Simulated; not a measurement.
PBE against CCSD(T) for TaH5, multiplicity 1. Each level is taken at its own relaxed geometries (where no basis is named, def2-TZVP with def2 ECPs; no orbitals frozen; DFT functionals carry a dispersion term only where D3 is named).

The structure compared is the lowest at CCSD(T) among those that both levels reach and that pass the checks made (modes over 15 cm⁻¹, clear bonding, no singlet with degenerate open orbitals and, where defined, T1 under 0.022 for singlets or 0.03 for open shells and <S²> within 0.1 of the pure value). Its geometry at CCSD(T):

```xyz
6

Ta     0.2352     0.0000     0.0000
H     -0.5669    -0.0001     1.5712
H     -0.5669     0.0001    -1.5712
H      2.0324     0.0000     0.0000
H     -0.5669     1.5712    -0.0001
H     -0.5669    -1.5712     0.0001
```
Charge 0, spin multiplicity 1.

```csv
quantity,HF,PBE,MP2,CCSD(T),PBE − CCSD(T)
mean Ta–H bond (Å),1.773,1.770,1.762,1.771,0.000
highest mode (cm⁻¹),2027,1889,1999,1953,-64
harmonic zero-point energy (kcal/mol),20.56,19.30,20.37,19.99,-0.69
```

The ab initio and DFT runs are restricted. Only some starts were tried; other isomers or loose complexes may lie lower. Modes are matched by rank, not by symmetry. 

CCSD(T) is a level with limits of its own, so these are differences from it and not errors. Differences are taken before rounding.
Like structures have the same bonds, angles within 12° and torsions within 30°; open shells and d-metal species must also agree within 0.045 Å and 12 % in the top mode, and such a diatomic may not be both longer by over 0.015 Å and stiffer by over 3 % at one level, to screen out the grossest mismatches of electronic state.
Spin–orbit coupling is left out, which matters for heavy atoms.
CCSD(T): Frozen orbitals beyond the core potentials: 0.
Bonds are judged by distance (1.2 times the sum of covalent radii, 1.32 for bridging hydrogen, 1.5 where pieces are held stiffly; atoms across a flat four-ring of two O, N, S or halogen bridges, and doubly bridged s-block atoms, are not joined).
